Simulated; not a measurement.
The radium ion Ra+, configuration [Hg] 6p4 7s1 7p2 (not the ground configuration). Method: Dirac Kohn-Sham, PBE, spin-unpolarised, spherical densities, point nucleus; open shells fill j = l - 1/2 first; computed with a radial shooting solver on a logarithmic mesh with Libxc functionals.

X-ray form factor f0, the Fourier transform of the density (f0(0) = 87):

sin(theta)/lambda (1/angstrom),f0 (electrons)
0.05,85.210
0.1,81.364
0.15,77.385
0.2,73.571
0.25,69.735
0.3,65.929
0.4,58.937
0.5,52.986
0.6,47.887
0.8,39.664
1,33.409
1.25,27.309
1.5,22.572
2,16.644

Time and hardware: the calculation behind this took 0.24 s on one thread (processor not recorded).
